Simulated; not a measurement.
Valence configurations of Cm2+ (all share [Rn]). Method: Dirac Kohn-Sham, PBE, spin-unpolarised, spherical densities, finite nucleus; open shells fill j = l - 1/2 first; Fermi nuclear charge, rms radius 5.8153 fm; computed with a radial shooting solver on a logarithmic mesh with Libxc functionals. Energies are relative to 5f8; eigenvalues in eV.

valence          E (eV)  e(5f5/2)  e(5f7/2)  e(6d3/2)  e(7p1/2)  e(7s1/2)
5f8               0.000   -17.153   -15.848         -         -         -
5f7 7s1           2.649   -22.531   -21.130         -         -   -16.612
5f7 6d1           3.385   -20.756   -19.364   -14.851         -         -
5f7 7p1           6.961   -23.492   -22.088         -   -12.850         -
5f6 7s2           9.210   -28.446         -         -         -   -18.265
5f4 7s2 7p2      50.439   -43.314         -         -   -16.700   -22.290
5f6 7p2          18.667   -30.291         -         -   -14.526         -
5f5 7s1 7p2      32.044   -36.645         -         -   -15.641   -20.822
5f7 6d0.5 7s0.5   2.974   -21.631   -20.235   -15.441         -   -16.176

NIST lists [Rn] 5f8 as the ground configuration; this level of theory agrees among the configurations tried. The energies are those of spherical spin-averaged densities, not of single terms.

Run times: 9 timed runs behind this needed 0.21 to 0.23 s of wall time each (median 0.22 s), on one thread (processor not recorded).
